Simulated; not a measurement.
Task: The mean radii <r> (bohr) of the occupied orbitals of an atom or ion are listed with their occupations. Method: Dirac Kohn-Sham, LB94 model potential, spin-unpolarised, spherical densities, finite nucleus; Fermi nuclear charge, rms radius of each element as measured or else 0.836 A^(1/3) + 0.57 fm; computed with a radial shooting solver on a logarithmic mesh with Libxc functionals.

| orbital | occ. | <r> |
|---|---|---|
| 1s1/2 | 2 | 0.01552 |
| 2s1/2 | 2 | 0.06457 |
| 2p1/2 | 2 | 0.05279 |
| 2p3/2 | 4 | 0.06197 |
| 3s1/2 | 2 | 0.1679 |
| 3p1/2 | 2 | 0.1584 |
| 3p3/2 | 4 | 0.1750 |
| 3d3/2 | 4 | 0.1518 |
| 3d5/2 | 6 | 0.1568 |
| 4s1/2 | 2 | 0.3703 |
| 4p1/2 | 2 | 0.3705 |
| 4p3/2 | 4 | 0.4055 |
| 4d3/2 | 4 | 0.4079 |
| 4d5/2 | 6 | 0.4189 |
| 4f5/2 | 6 | 0.4245 |
| 4f7/2 | 8 | 0.4304 |
| 5s1/2 | 2 | 0.8061 |
| 5p1/2 | 2 | 0.8545 |
| 5p3/2 | 4 | 0.9444 |
| 5d3/2 | 4 | 1.145 |
| 5d5/2 | 6 | 1.184 |
| 6s1/2 | 2 | 1.985 |
| 6p1/2 | 2 | 2.357 |
| 6p3/2 | 1 | 2.664 |

Name the element and its charge. Open shells, if any, fill j = l - 1/2 first.

Result: Z = 84, polonium, charge +1: Po+ in [Hg] 6p3. The 1s radius gives Z: for a bare nucleus <r> = (2 gamma + 1)/(2Z) with gamma = sqrt(1 - (Z/c)^2), 0.01536 bohr for Z = 84, and screening makes it slightly larger (0.01552 here). The occupations add up to 83, and the charge is Z minus that.

Timing: the run behind this needed 0.14 s on one thread (processor not recorded).
